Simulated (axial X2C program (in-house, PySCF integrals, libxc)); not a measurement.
# Low determinants of RfBr at the PBE0 level, two-component

Calculated with an in-house relativistic program for diatomic molecules. Two-component (2c) means X2C with spin–orbit coupling and atomic mean-field two-electron Coulomb and Gaunt terms. Basis: Rf dyall-v2z [12s14p10d8f], Br dyall-v2z [7s8p5d] (cores contracted in-house); Gaussian nuclei, density fitting, unrestricted open shells. Masses: Rf 267 u (mass number), Br 78.918 u.

Search at 2.553 Å (vertical energies from the lowest determinant):

| ΔE (eV) | state | electrons beyond evenly filled partner blocks | electrons in ±ω = 1/2, 3/2, 5/2, 7/2 |
| --- | --- | --- | --- |
| 0.00 | Ω = 3/2 | ω = 3/2 | 78 41 16 4 |
| 0.26 | Ω = 1/2 | ω = 1/2 | 79 40 16 4 |
| 0.78 | Ω = 5/2 | ω = 5/2 | 78 40 17 4 |
| 1.72 | Ω = 1/2 | 2 × ω = -1/2, ω = 3/2 | 78 41 16 4 |
| 1.93 | Ω = 1/2 | ω = 1/2 | 77 42 16 4 |
| 1.97 | Ω = 3/2 | ω = 1/2, ω = -3/2, ω = 5/2 | 77 41 17 4 |
| 2.26 | Ω = 5/2 | 2 × ω = 1/2, ω = 3/2 | 78 41 16 4 |

Lowest determinant, Ω = 3/2 (⟨Sz⟩ = -0.42, ⟨Lz⟩ = 1.92 at PBE0): Re = 2.544 Å, ωe = 218.7 cm⁻¹.

The determinant in row 2 of the search, Ω = 1/2 (⟨Sz⟩ = -0.32, ⟨Lz⟩ = 0.82 at PBE0), was followed along the bond at PBE0; measured from the minimum of the lowest determinant it gives:

Te = 0.262 eV (2112 cm⁻¹), Re = 2.552 Å, ωe = 216.4 cm⁻¹.

(1) Compare the bond of the determinant in row 2 with that of the lowest one.

The search compares states at one distance, so a state with another bond length can lie lower; it is not exhaustive and yields mostly the lowest determinant of each block pattern, so other components and higher states of one pattern are missing. These are energies of single determinants, not of spin-adapted states; PBE0 term energies can be off by some tenths of an eV, and the functional has no current term. The lowest determinant need not be the ground state where others lie within half an eV.

Answers

(1) At PBE0 its Re is 0.008 Å longer and its force constant, which goes as ωe², is 0.98 times that of the lowest determinant. T0 ≈ Te + Δωe/2 = 2112 + (-1) = 2111 cm⁻¹.

Time and hardware: 3 timed runs behind this (inputs of 2 atoms) took 23 s to 1.7 min of wall time each, on one thread (processor not recorded).
